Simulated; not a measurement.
Kinetic energies: the exact non-interacting value of the Kohn-Sham orbitals and orbital-free approximations, in hartree. Species: Mn10+ [Ne] 3s2 3p3; Bk4+ [Rn] 5f7; Rn [Rn]; Si2+ [Ne] 3s2. All-electron calculation, non-relativistic Kohn-Sham, r2SCAN, spin-polarised, spherical densities, point nucleus; meta-GGA in the generalised Kohn-Sham scheme. Program: a radial shooting solver on a logarithmic mesh with Libxc functionals. Every spin shell is full or empty, so the densities are truly spherical. Functionals are evaluated on that one density, not self-consistently.

| functional | Mn10+ | Bk4+ | Rn | Si2+ |
|---|---|---|---|---|
| exact | 1111.33 | 29096.6 | 21866.5 | 288.053 |
| Thomas-Fermi | 1035.5 | 27840 | 20885 | 266.38 |
| von Weizsacker | 614.84 | 9658.7 | 7556.4 | 183.21 |
| TF + vW | 1650.4 | 37499 | 28441 | 449.58 |
| TF + vW/9 | 1103.8 | 28913 | 21724 | 286.73 |
| TF + vW/5 | 1158.5 | 29772 | 22396 | 303.02 |
| LC94 | 1111.8 | 29111 | 21876 | 288.64 |
| APBEK | 1113.0 | 29116 | 21881 | 289.02 |
| revAPBEK | 1116.3 | 29152 | 21910 | 290.15 |
| Perdew 92 | 1104.0 | 28915 | 21726 | 286.77 |
| Thakkar | 1108.2 | 28861 | 21697 | 288.17 |
| Pearson | 1095.5 | 28875 | 21693 | 283.17 |
| LKT | 1413.7 | 33413 | 25258 | 381.72 |
| PG1 | 1354.3 | 32456 | 24509 | 364.32 |
| DePristo-Kress | 1111.0 | 29044 | 21828 | 288.23 |
| Ernzerhof | 1109.9 | 28968 | 21769 | 288.75 |

Timing: 4 timed runs behind this needed 0.18 to 0.44 s of wall time each, on one thread (processor not recorded).
